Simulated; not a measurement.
An input meant for C₄H₂₂N₆Ni³⁺, that is cis-[Ni(NH3)2(en)2]2+ with one electron fewer (charge 3, doublet).

```yaml
crystal:
  periodic: [false, false, false]
  atoms:
    - {symbol: C, position_ang: [-2.194880, 1.563892, 0.659692]}
    - {symbol: C, position_ang: [-1.242094, 2.493273, -0.078035]}
    - {symbol: C, position_ang: [-0.070207, -2.494095, -1.244248]}
    - {symbol: C, position_ang: [0.671314, -1.562293, -2.191640]}
    - {symbol: N, position_ang: [0.346882, -0.038762, 2.493282]}
    - {symbol: N, position_ang: [2.491153, 0.038624, 0.357600]}
    - {symbol: N, position_ang: [-1.842266, 0.152246, 0.352396]}
    - {symbol: N, position_ang: [0.157851, 2.148423, 0.283844]}
    - {symbol: N, position_ang: [0.282005, -2.149395, 0.158263]}
    - {symbol: N, position_ang: [0.357061, -0.151938, -1.840285]}
    - {symbol: Ni, position_ang: [0.316434, -0.000351, 0.318288]}
    - {symbol: H, position_ang: [1.089657, 0.534850, 2.924796]}
    - {symbol: H, position_ang: [0.500293, -0.980184, 2.889085]}
    - {symbol: H, position_ang: [-0.516961, 0.286432, 2.956281]}
    - {symbol: H, position_ang: [2.884163, 0.969944, 0.568998]}
    - {symbol: H, position_ang: [2.957684, -0.232348, -0.522891]}
    - {symbol: H, position_ang: [2.921838, -0.578069, 1.065560]}
    - {symbol: H, position_ang: [-2.261476, -0.102745, -0.555220]}
    - {symbol: H, position_ang: [-2.312331, -0.472082, 1.024915]}
    - {symbol: H, position_ang: [-3.247544, 1.804217, 0.401117]}
    - {symbol: H, position_ang: [-2.102310, 1.717541, 1.755720]}
    - {symbol: H, position_ang: [-1.357284, 2.367838, -1.175343]}
    - {symbol: H, position_ang: [-1.489565, 3.552818, 0.143576]}
    - {symbol: H, position_ang: [0.371449, 2.559319, 1.206244]}
    - {symbol: H, position_ang: [0.801891, 2.628754, -0.362193]}
    - {symbol: H, position_ang: [1.202664, -2.560810, 0.378218]}
    - {symbol: H, position_ang: [-0.368696, -2.629873, 0.797485]}
    - {symbol: H, position_ang: [0.155414, -3.552964, -1.490928]}
    - {symbol: H, position_ang: [-1.167049, -2.371057, -1.366346]}
    - {symbol: H, position_ang: [1.767120, -1.712444, -2.091299]}
    - {symbol: H, position_ang: [0.420565, -1.802934, -3.246133]}
    - {symbol: H, position_ang: [-0.550640, 0.098841, -2.261872]}
    - {symbol: H, position_ang: [1.027864, 0.475310, -2.308947]}
basis:
  gaussian: {orbitals: def2-mTZVP, final_grid: {core_spheres: 1, valence_spheres: 1, degree: 5}}
total_charge: 3
magnetization: {spin_polarized: true, initial_magnetization: 1}
hamiltonian: {xc: {name: PBE}}
```

```sh
$ dft run in.yaml --threads 2 --pin off --events-out ev --progress --plain --max-ram 22528MiB --backend cuda --devices 0, --max-vram 18GiB
```

It prints (some lines left out):

```
Functional definition: PBE
2896 factors; their error is unknown
mean field evaluation 1: about -54329.9774 eV, gradient 1.9e2 eV
mean field evaluation 2: about -52699.8086 eV, gradient 5.5e2 eV
mean field evaluation 4: about -54425.0821 eV, gradient 1.0e2 eV
mean field evaluation 8: about -54445.4796 eV, gradient 1.4e1 eV
mean field evaluation 16: about -54445.8282 eV, gradient 8.0e0 eV
mean field evaluation 32: about -54372.0435 eV, gradient 2.4e0 eV
mean field -54372.08198360 eV, -1998.1371581766 hartree, gradient 1.9e-5 eV, S^2 0.918551; 7 other end points of the search recorded, 0 dependent functions left out
reference -54372.08217773 eV, -1998.1371653107 hartree; 57, 56 occupied and 232, 233 virtual orbitals, 2896 factors
Total energy: -54372.08217773 eV, -1998.1371653107 hartree
```

In this input the integration grid is far too coarse. The calculation finished and met its thresholds. The result belongs to that input, not to the species as meant.

The charge 3 doublet is spin-contaminated (final ⟨S²⟩ up to 0.92, 0.75 for a pure state).

The run behind this (33 atoms in its input) needed 6.5 s of wall time on one NVIDIA H100 GPU, with 2 threads of AMD EPYC 7R13. The host and GPU were shared, so the time is rough. The program was a development build.
